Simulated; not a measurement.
Species: As15Ga15H36 rod of 6 cages (charge 0, multiplicity 1).

Level of theory: PBE-D3(BJ)/def2-SVP. No frequencies were computed at this level.

Input:
```yaml
crystal:
  periodic: [false, false, false]
  atoms:
    - { symbol: Ga, position_ang: [-0.7057, 2.1193, -0.7036] }
    - { symbol: As, position_ang: [-2.1182, 0.7068, 0.7089] }
    - { symbol: As, position_ang: [0.7068, 0.7068, -2.1161] }
    - { symbol: As, position_ang: [0.7068, 3.5318, 0.7089] }
    - { symbol: Ga, position_ang: [-3.5307, -0.7057, -0.7036] }
    - { symbol: Ga, position_ang: [-0.7057, -0.7057, -3.5286] }
    - { symbol: Ga, position_ang: [-0.7057, -0.7057, 2.1214] }
    - { symbol: Ga, position_ang: [2.1193, -0.7057, -0.7036] }
    - { symbol: Ga, position_ang: [2.1193, 2.1193, -3.5286] }
    - { symbol: Ga, position_ang: [2.1193, 2.1193, 2.1214] }
    - { symbol: Ga, position_ang: [2.1193, 4.9443, -0.7036] }
    - { symbol: As, position_ang: [-2.1182, -2.1182, -2.1161] }
    - { symbol: As, position_ang: [0.7068, -2.1182, 0.7089] }
    - { symbol: As, position_ang: [0.7068, 0.7068, 3.5339] }
    - { symbol: As, position_ang: [3.5318, 0.7068, 0.7089] }
    - { symbol: As, position_ang: [3.5318, 3.5318, -2.1161] }
    - { symbol: Ga, position_ang: [-0.7057, -3.5307, -0.7036] }
    - { symbol: Ga, position_ang: [4.9443, 2.1193, -0.7036] }
    - { symbol: As, position_ang: [-4.9432, -2.1182, 0.7089] }
    - { symbol: As, position_ang: [-2.1182, -2.1182, 3.5339] }
    - { symbol: As, position_ang: [3.5318, 3.5318, 3.5339] }
    - { symbol: As, position_ang: [3.5318, 6.3568, 0.7089] }
    - { symbol: Ga, position_ang: [-3.5307, -3.5307, -3.5286] }
    - { symbol: Ga, position_ang: [-3.5307, -3.5307, 2.1214] }
    - { symbol: Ga, position_ang: [4.9443, 4.9443, 2.1214] }
    - { symbol: As, position_ang: [-2.1182, -4.9432, 0.7089] }
    - { symbol: As, position_ang: [6.3568, 3.5318, 0.7089] }
    - { symbol: Ga, position_ang: [-6.3557, -3.5307, -0.7036] }
    - { symbol: As, position_ang: [-4.9432, -4.9432, -2.1161] }
    - { symbol: Ga, position_ang: [-3.5307, -6.3557, -0.7036] }
    - { symbol: H, position_ang: [-1.6122, 3.0257, -1.6101] }
    - { symbol: H, position_ang: [-3.0073, 1.5959, 1.598] }
    - { symbol: H, position_ang: [-0.1823, 4.4209, 1.598] }
    - { symbol: H, position_ang: [-4.4372, 0.2007, -1.6101] }
    - { symbol: H, position_ang: [0.2007, -1.6122, -4.4351] }
    - { symbol: H, position_ang: [-1.6122, 0.2007, -4.4351] }
    - { symbol: H, position_ang: [3.0257, -1.6122, -1.6101] }
    - { symbol: H, position_ang: [3.0257, 1.2128, -4.4351] }
    - { symbol: H, position_ang: [1.2128, 3.0257, -4.4351] }
    - { symbol: H, position_ang: [1.2128, 5.8507, -1.6101] }
    - { symbol: H, position_ang: [1.5959, -3.0073, 1.598] }
    - { symbol: H, position_ang: [-0.1823, 1.5959, 4.423] }
    - { symbol: H, position_ang: [1.5959, -0.1823, 4.423] }
    - { symbol: H, position_ang: [4.4209, -0.1823, 1.598] }
    - { symbol: H, position_ang: [4.4209, 4.4209, -3.0052] }
    - { symbol: H, position_ang: [0.2007, -4.4372, -1.6101] }
    - { symbol: H, position_ang: [5.8507, 1.2128, -1.6101] }
    - { symbol: H, position_ang: [-5.8323, -1.2291, 1.598] }
    - { symbol: H, position_ang: [-3.0073, -1.2291, 4.423] }
    - { symbol: H, position_ang: [-1.2291, -3.0073, 4.423] }
    - { symbol: H, position_ang: [2.6427, 4.4209, 4.423] }
    - { symbol: H, position_ang: [4.4209, 2.6427, 4.423] }
    - { symbol: H, position_ang: [2.6427, 7.2459, 1.598] }
    - { symbol: H, position_ang: [4.4209, 7.2459, -0.1802] }
    - { symbol: H, position_ang: [-2.6243, -4.4372, -4.4351] }
    - { symbol: H, position_ang: [-4.4372, -2.6243, -4.4351] }
    - { symbol: H, position_ang: [-4.4372, -4.4372, 3.0278] }
    - { symbol: H, position_ang: [5.8507, 5.8507, 3.0278] }
    - { symbol: H, position_ang: [-1.2291, -5.8323, 1.598] }
    - { symbol: H, position_ang: [7.2459, 2.6427, 1.598] }
    - { symbol: H, position_ang: [7.2459, 4.4209, -0.1802] }
    - { symbol: H, position_ang: [-7.2622, -2.6243, -1.6101] }
    - { symbol: H, position_ang: [-7.2622, -4.4372, 0.2028] }
    - { symbol: H, position_ang: [-5.8323, -5.8323, -3.0052] }
    - { symbol: H, position_ang: [-2.6243, -7.2622, -1.6101] }
    - { symbol: H, position_ang: [-4.4372, -7.2622, 0.2028] }
basis:
  gaussian: { orbitals: def2-svp }
hamiltonian:
  xc: pbe
  dispersion: d3bj
relax:
  max_steps: 150
  f_tol: 0.02
scf:
  lower_state_search: "off"
```

Output:

```
[...]
these checks for a lower state are left out or cut short: stability, starts, cluster_reference, orbital_swaps, neighbouring_geometries, increment
12858 factors; their error is unknown
mean field evaluation 1: about -1698400.9584 eV, gradient 1.3e2 eV
mean field evaluation 2: about -1697011.0580 eV, gradient 5.3e2 eV
mean field evaluation 4: about -1698231.2586 eV, gradient 1.8e2 eV
mean field evaluation 8: about -1698424.6925 eV, gradient 1.6e-1 eV
mean field -1698424.69251515 eV, -62415.9562163269 hartree, gradient 3.0e-6 eV, S^2 0.000000; 0 other end points of the search recorded, 0 dependent functions left out
reference -1698424.69264221 eV, -62415.9562209962 hartree; 498, 498 occupied and 642, 642 virtual orbitals, 12858 factors
relax step   1: F+E_penalty+E_count = -1698429.74519579 eV  Δ(F+E_penalty+E_count) = +0.000e0 eV  max|allowed force component| = 1.126e0 eV/Å  Δτ_max = 0.0000 Å  (34 SCF iters, accepted)
these checks for a lower state are left out or cut short: stability, starts, cluster_reference, orbital_swaps, neighbouring_geometries, increment
12858 factors; their error is unknown
mean field evaluation 16: about -1698427.7560 eV, gradient 2.7e-2 eV
mean field -1698426.89197133 eV, -62416.0370448507 hartree, gradient 2.4e-6 eV, S^2 0.000000; 0 other end points of the search recorded, 0 dependent functions left out
reference -1698426.89210093 eV, -62416.0370496133 hartree; 498, 498 occupied and 642, 642 virtual orbitals, 12858 factors
relax step   2: F+E_penalty+E_count = -1698431.91668137 eV  Δ(F+E_penalty+E_count) = -2.171e0 eV  max|allowed force component| = 5.340e-1 eV/Å  Δτ_max = 0.1947 Å  (26 SCF iters, accepted)
these checks for a lower state are left out or cut short: stability, starts, cluster_reference, orbital_swaps, neighbouring_geometries, increment
12858 factors; their error is unknown
mean field -1698427.33075523 eV, -62416.0531698617 hartree, gradient 3.8e-6 eV, S^2 0.000000; 0 other end points of the search recorded, 0 dependent functions left out
reference -1698427.33088605 eV, -62416.0531746692 hartree; 498, 498 occupied and 642, 642 virtual orbitals, 12858 factors
relax step   3: F+E_penalty+E_count = -1698432.27704426 eV  Δ(F+E_penalty+E_count) = -3.604e-1 eV  max|allowed force component| = 1.203e-1 eV/Å  Δτ_max = 0.1766 Å  (22 SCF iters, accepted)
these checks for a lower state are left out or cut short: stability, starts, cluster_reference, orbital_swaps, neighbouring_geometries, increment
12858 factors; their error is unknown
mean field evaluation 32: about -1698428.2388 eV, gradient 6.9e-2 eV
mean field -1698427.38859487 eV, -62416.0552954292 hartree, gradient 1.6e-6 eV, S^2 0.000000; 0 other end points of the search recorded, 0 dependent functions left out
reference -1698427.38872595 eV, -62416.0553002465 hartree; 498, 498 occupied and 642, 642 virtual orbitals, 12858 factors
relax step   4: F+E_penalty+E_count = -1698432.31250768 eV  Δ(F+E_penalty+E_count) = -3.546e-2 eV  max|allowed force component| = 4.868e-2 eV/Å  Δτ_max = 0.0915 Å  (22 SCF iters, accepted)
these checks for a lower state are left out or cut short: stability, starts, cluster_reference, orbital_swaps, neighbouring_geometries, increment
12858 factors; their error is unknown
mean field -1698427.40063386 eV, -62416.0557378539 hartree, gradient 2.6e-6 eV, S^2 0.000000; 0 other end points of the search recorded, 0 dependent functions left out
reference -1698427.40076501 eV, -62416.0557426736 hartree; 498, 498 occupied and 642, 642 virtual orbitals, 12858 factors
relax step   5: F+E_penalty+E_count = -1698432.32238369 eV  Δ(F+E_penalty+E_count) = -9.876e-3 eV  max|allowed force component| = 3.079e-2 eV/Å  Δτ_max = 0.0527 Å  (22 SCF iters, accepted)
these checks for a lower state are left out or cut short: stability, starts, cluster_reference, orbital_swaps, neighbouring_geometries, increment
12858 factors; their error is unknown
mean field -1698427.40322404 eV, -62416.0558330414 hartree, gradient 1.9e-6 eV, S^2 0.000000; 0 other end points of the search recorded, 0 dependent functions left out
reference -1698427.40335519 eV, -62416.0558378609 hartree; 498, 498 occupied and 642, 642 virtual orbitals, 12858 factors
relax step   6: F+E_penalty+E_count = -1698432.32661829 eV  Δ(F+E_penalty+E_count) = -4.235e-3 eV  max|allowed force component| = 4.329e-2 eV/Å  Δτ_max = 0.0339 Å  (22 SCF iters, accepted)
these checks for a lower state are left out or cut short: stability, starts, cluster_reference, orbital_swaps, neighbouring_geometries, increment
12858 factors; their error is unknown
mean field -1698427.40212131 eV, -62416.0557925166 hartree, gradient 2.1e-6 eV, S^2 0.000000; 0 other end points of the search recorded, 0 dependent functions left out
reference -1698427.40225241 eV, -62416.0557973346 hartree; 498, 498 occupied and 642, 642 virtual orbitals, 12858 factors
relax step   7: F+E_penalty+E_count = -1698432.32948073 eV  Δ(F+E_penalty+E_count) = -2.862e-3 eV  max|allowed force component| = 1.619e-2 eV/Å  Δτ_max = 0.0420 Å  (22 SCF iters, accepted)
these checks for a lower state are left out or cut short: stability, starts, cluster_reference, orbital_swaps, neighbouring_geometries, increment
12858 factors; their error is unknown
mean field evaluation 64: about -1698428.2531 eV, gradient 1.4e-2 eV
mean field -1698427.40246483 eV, -62416.0558051408 hartree, gradient 2.0e-6 eV, S^2 0.000000; 0 other end points of the search recorded, 0 dependent functions left out
reference -1698427.40259590 eV, -62416.0558099575 hartree; 498, 498 occupied and 642, 642 virtual orbitals, 12858 factors
relax step   8: F+E_penalty+E_count = -1698432.33070797 eV  Δ(F+E_penalty+E_count) = -1.227e-3 eV  max|allowed force component| = 1.548e-2 eV/Å  Δτ_max = 0.0371 Å  (22 SCF iters, accepted)
these checks for a lower state are left out or cut short: stability, starts, cluster_reference, orbital_swaps, neighbouring_geometries, increment
12858 factors; their error is unknown
mean field -1698427.40203504 eV, -62416.0557893463 hartree, gradient 1.8e-6 eV, S^2 0.000000; 0 other end points of the search recorded, 0 dependent functions left out
reference -1698427.40216608 eV, -62416.0557941619 hartree; 498, 498 occupied and 642, 642 virtual orbitals, 12858 factors
relax step   9: F+E_penalty+E_count = -1698432.33140047 eV  Δ(F+E_penalty+E_count) = -6.925e-4 eV  max|allowed force component| = 1.581e-2 eV/Å  Δτ_max = 0.0235 Å  (22 SCF iters, accepted)
Total energy: -1698432.33153151 eV, -62416.2369450004 hartree
Atom 0 at    -0.795879     2.123825    -0.905870 Å, force     0.006958     0.003312     0.001820 eV/Å
Atom 1 at    -2.156973     0.659143     0.554950 Å, force     0.000929     0.001505    -0.000920 eV/Å
Atom 2 at     0.725568     0.725568    -2.185452 Å, force     0.002246     0.002246    -0.001070 eV/Å
Atom 3 at     0.740274     3.547621     0.599948 Å, force    -0.003817    -0.000525     0.001059 eV/Å
Atom 4 at    -3.726030    -0.822127    -0.847796 Å, force     0.001745    -0.000774     0.005066 eV/Å
Atom 5 at    -0.772814    -0.772814    -3.670309 Å, force    -0.004764    -0.004764    -0.007342 eV/Å
Atom 6 at    -0.771295    -0.771295     1.938444 Å, force    -0.008426    -0.008426     0.005305 eV/Å
Atom 7 at     2.123825    -0.795879    -0.905870 Å, force     0.003312     0.006958     0.001820 eV/Å
Atom 8 at     2.080494     2.080494    -3.759725 Å, force     0.000334     0.000334    -0.002654 eV/Å
Atom 9 at     2.170007     2.170007     2.005913 Å, force     0.001472     0.001472     0.006004 eV/Å
Atom 10 at     2.115240     5.043010    -0.810316 Å, force     0.011316     0.000175     0.006368 eV/Å
Atom 11 at    -2.165426    -2.165426    -2.148121 Å, force     0.007380     0.007380    -0.006773 eV/Å
Atom 12 at     0.659143    -2.156973     0.554950 Å, force     0.001505     0.000929    -0.000920 eV/Å
Atom 13 at     0.710688     0.710688     3.369255 Å, force     0.001357     0.001357    -0.002007 eV/Å
Atom 14 at     3.547621     0.740274     0.599948 Å, force    -0.000525    -0.003817     0.001059 eV/Å
Atom 15 at     3.514406     3.514406    -2.117192 Å, force    -0.003287    -0.003287    -0.003875 eV/Å
Atom 16 at    -0.822127    -3.726030    -0.847796 Å, force    -0.000774     0.001745     0.005066 eV/Å
Atom 17 at     5.043010     2.115240    -0.810316 Å, force     0.000175     0.011316     0.006368 eV/Å
Atom 18 at    -5.024657    -2.280617     0.666777 Å, force    -0.012578     0.012458     0.006324 eV/Å
Atom 19 at    -2.171936    -2.171936     3.391345 Å, force    -0.001297    -0.001297     0.001910 eV/Å
Atom 20 at     3.602115     3.602115     3.491579 Å, force     0.001035     0.001035     0.010312 eV/Å
Atom 21 at     3.630969     6.302857     0.823213 Å, force    -0.007287     0.015811     0.000860 eV/Å
Atom 22 at    -3.618144    -3.618144    -3.654584 Å, force    -0.008648    -0.008648    -0.001995 eV/Å
Atom 23 at    -3.772860    -3.772860     2.145787 Å, force    -0.003809    -0.003809    -0.006116 eV/Å
Atom 24 at     5.195760     5.195760     2.400860 Å, force    -0.009062    -0.009062    -0.013626 eV/Å
Atom 25 at    -2.280617    -5.024657     0.666777 Å, force     0.012458    -0.012578     0.006324 eV/Å
Atom 26 at     6.302857     3.630969     0.823213 Å, force     0.015811    -0.007287     0.000860 eV/Å
Atom 27 at    -6.673377    -3.706122    -0.682449 Å, force     0.004801    -0.002767     0.000769 eV/Å
Atom 28 at    -4.936535    -4.936535    -1.976307 Å, force    -0.001612    -0.001612    -0.013653 eV/Å
Atom 29 at    -3.706122    -6.673377    -0.682449 Å, force    -0.002767     0.004801     0.000769 eV/Å
Atom 30 at    -1.638904     3.224460    -1.659041 Å, force    -0.002098     0.000583     0.000755 eV/Å
Atom 31 at    -2.871825     1.559245     1.570423 Å, force     0.001530    -0.004978    -0.002677 eV/Å
Atom 32 at     0.015453     4.455113     1.601298 Å, force     0.000670    -0.004300    -0.004147 eV/Å
Atom 33 at    -4.622934     0.235801    -1.603755 Å, force     0.002101    -0.003051     0.002322 eV/Å
Atom 34 at     0.296428    -1.687053    -4.395380 Å, force    -0.004384     0.004012     0.001655 eV/Å
Atom 35 at    -1.687053     0.296428    -4.395380 Å, force     0.004012    -0.004384     0.001655 eV/Å
Atom 36 at     3.224460    -1.638904    -1.659041 Å, force     0.000583    -0.002098     0.000755 eV/Å
Atom 37 at     3.197868     1.206373    -4.452531 Å, force    -0.001777     0.002005     0.000113 eV/Å
Atom 38 at     1.206373     3.197868    -4.452531 Å, force     0.002005    -0.001777     0.000113 eV/Å
Atom 39 at     1.326015     6.179385    -1.561181 Å, force    -0.000149    -0.001076    -0.001115 eV/Å
Atom 40 at     1.559245    -2.871825     1.570423 Å, force    -0.004978     0.001530    -0.002677 eV/Å
Atom 41 at    -0.043316     1.586404     4.368082 Å, force     0.002923     0.002732    -0.001536 eV/Å
Atom 42 at     1.586404    -0.043316     4.368082 Å, force     0.002732     0.002923    -0.001536 eV/Å
Atom 43 at     4.455113     0.015453     1.601298 Å, force    -0.004300     0.000670    -0.004147 eV/Å
Atom 44 at     4.467204     4.467204    -2.847873 Å, force    -0.005500    -0.005500     0.000725 eV/Å
Atom 45 at     0.235801    -4.622934    -1.603755 Å, force    -0.003051     0.002101     0.002322 eV/Å
Atom 46 at     6.179385     1.326015    -1.561181 Å, force    -0.001076    -0.000149    -0.001115 eV/Å
Atom 47 at    -5.790568    -1.353731     1.614289 Å, force     0.001047    -0.001753    -0.001114 eV/Å
Atom 48 at    -2.824116    -1.204574     4.381442 Å, force     0.002448    -0.000153    -0.003784 eV/Å
Atom 49 at    -1.204574    -2.824116     4.381442 Å, force    -0.000153     0.002448    -0.003784 eV/Å
Atom 50 at     2.747551     4.372165     4.494201 Å, force     0.002289     0.000420    -0.005985 eV/Å
Atom 51 at     4.372165     2.747551     4.494201 Å, force     0.000420     0.002289    -0.005985 eV/Å
Atom 52 at     2.854146     7.322212     1.654236 Å, force    -0.000565    -0.003440     0.002756 eV/Å
Atom 53 at     4.506693     7.308358     0.078561 Å, force     0.001997    -0.004970     0.001750 eV/Å
Atom 54 at    -2.611545    -4.586513    -4.401271 Å, force    -0.001334     0.003215     0.001438 eV/Å
Atom 55 at    -4.586513    -2.611545    -4.401271 Å, force     0.003215    -0.001334     0.001438 eV/Å
Atom 56 at    -4.517574    -4.517574     3.319889 Å, force    -0.000231    -0.000231    -0.003746 eV/Å
Atom 57 at     6.065357     6.065357     3.376229 Å, force     0.003921     0.003921     0.005551 eV/Å
Atom 58 at    -1.353731    -5.790568     1.614289 Å, force    -0.001753     0.001047    -0.001114 eV/Å
Atom 59 at     7.322212     2.854146     1.654236 Å, force    -0.003440    -0.000565     0.002756 eV/Å
Atom 60 at     7.308358     4.506693     0.078561 Å, force    -0.004970     0.001997     0.001750 eV/Å
Atom 61 at    -7.449939    -2.661615    -1.583122 Å, force     0.000968    -0.003130     0.003114 eV/Å
Atom 62 at    -7.381215    -4.631530     0.391099 Å, force     0.001307     0.003305     0.001117 eV/Å
Atom 63 at    -5.815764    -5.815764    -2.870853 Å, force     0.001233     0.001233     0.001037 eV/Å
Atom 64 at    -2.661615    -7.449939    -1.583122 Å, force    -0.003130     0.000968     0.003114 eV/Å
Atom 65 at    -4.631530    -7.381215     0.391099 Å, force     0.003305     0.001307     0.001117 eV/Å
Dipole moment:     4.044870     4.044870     3.865045 e Å
Checks for a lower state left out: stability, starts, cluster_reference, orbital_swaps, neighbouring_geometries, increment
```

Cost: about 60 core-minutes (a rough figure).
